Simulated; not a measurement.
Calculated with an electronic-structure code (gas phase, PBE0-D4/def2-TZVP geometries, no zero-point term in ΔE). CCSD(T)/CBS is the MP2 limit (def2-TZVPP, def2-QZVPP) plus CCSD(T) − MP2 in def2-TZVPP, frozen cores. DFT in def2-TZVPP. B3LYP here is the variant with VWN-RPA as its local correlation; programs differ in this. Elements past krypton have def2 core potentials. For I outer-core shells are correlated without core-valence functions, which leaves a few kJ/mol of doubt a bond. One conformer a species, not always the lowest.

Consider the substitution at a C–O bond: `COC(N)N` + HI → `CI` + `NC(N)O`.

Question: Is it downhill or uphill in electronic energy at CCSD(T)/CBS, and by how much? (Best estimate.)

Answer: Computed: Downhill: ΔE = -9.5 kcal/mol.

Question: What do these levels give: PBE-D4, B3LYP-D4, ωB97X-V, ωB97M-V, B2PLYP, r2SCAN, HF/def2-TZVPP, SCS-MP2/def2-TZVPP, HF/def2-QZVPP, MP2/def2-QZVPP, SCS-MP2/def2-QZVPP, HF/CBS(def2)? (Estimate.)

Answer: the program gave: PBE-D4 -8.3, B3LYP-D4 -7.6, ωB97X-V -6.8, ωB97M-V -7.5, B2PLYP -8.4, r2SCAN -8.0, HF/def2-TZVPP -6.7, SCS-MP2/def2-TZVPP -8.7, HF/def2-QZVPP -6.9, MP2/def2-QZVPP -10.6, SCS-MP2/def2-QZVPP -9.8, HF/CBS(def2) -6.9 kcal/mol.

Largest T1 diagnostic among the species: 0.010.

In def2-TZVPP, CCSD(T) changes the Hartree–Fock value by −0.9 kcal/mol (the triples alone add −0.2 kcal/mol) and MP2 changes it by −2.8 kcal/mol.

Wall times of runs on species here (2 to 13 atoms): PBE-D4/def2-TZVPP single point (4 runs), 0.4 to 1.8 s each; CCSD(T)/def2-TZVPP single point (4 runs), 0.8 s to 1.9 min each. They ran on 2 to 4 threads of various AMD EPYC, Arm Neoverse and Intel Xeon processors (where recorded). Some hosts were shared, and the program was a development build.
